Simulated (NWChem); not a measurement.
|  | SMILES | formula | geometry optimised at |
|---|---|---|---|
| A | CC(Br)C | C3H7Br | PBE0/def2-SVP |
| B | ClB(Cl)B(Cl)Cl | B2Cl4 | PBE0/def2-SVP |
| C | C(C)(N)C | C3H9N | PBE0/def2-SVP |
| D | [Na][OH] | NaOH | PBE0/def2-SVP |

Q: Rank by dipole moment, lowest first, as NWChem gives it at B3LYP/def2-SVPD. Flexible species stand in one conformer each, which need not be the lowest.

A: B (0.00 D), C (1.29 D), A (2.29 D), D (6.64 D)
